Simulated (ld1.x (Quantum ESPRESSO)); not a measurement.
# An odd input for ld1.x (Quantum ESPRESSO) 7.5 (beryllium (Be))

Command:

```bash
ld1.x < Be.in > Be.out
```

Input:

```
&input
   title='Be', zed=4., rel=0, dft='PZ', iswitch=3, isic=1,
   config='[He] 2s2 2p0',
   nld=2, rlderiv=3.20, eminld=-2.0, emaxld=5.0, deld=0.02
 /
 &inputp
   pseudotype=2, tm=.true., lloc=-2, rcloc=2.85,
   nlcc=.false.,
   file_pseudopw='Be.UPF', file_wfcaegen='ae.wfc', file_wfcncgen='nc.wfc', file_beta='beta', file_chi='chi'
 /
2
2S  1  0   2.00   0.00  2.20  2.20  0.0
2P  2  1   0.00   0.00  2.95  2.95  0.0
 &test
   configts(1)='2s2 2p0'
 /
```

This is an input that runs to its end, with one change: self-interaction correction asked for in a generation. The unchanged file is no sound one. Note: ghost state, extra bound levels that the all-electron valence spectrum of the same l lacks: s at -55.7 eV. A true bound ghost makes a file unfit for plane-wave use.

**Question.** How does the run end?

**Answer.** The program refuses the input: "ld1_readin: SIC available with all-electron only".

```
Program LD1 v.7.5

 %%%%%%%%%%%%%%%%%%%%%%%%%%%%%%%%%%%%%%%%%%%%%%%%%%%%%%%%%%%%%%%%%%%%%%%%%%%%%%
     Error in routine ld1_readin (1):
     SIC available with all-electron only
 %%%%%%%%%%%%%%%%%%%%%%%%%%%%%%%%%%%%%%%%%%%%%%%%%%%%%%%%%%%%%%%%%%%%%%%%%%%%%%

     stopping ...
```
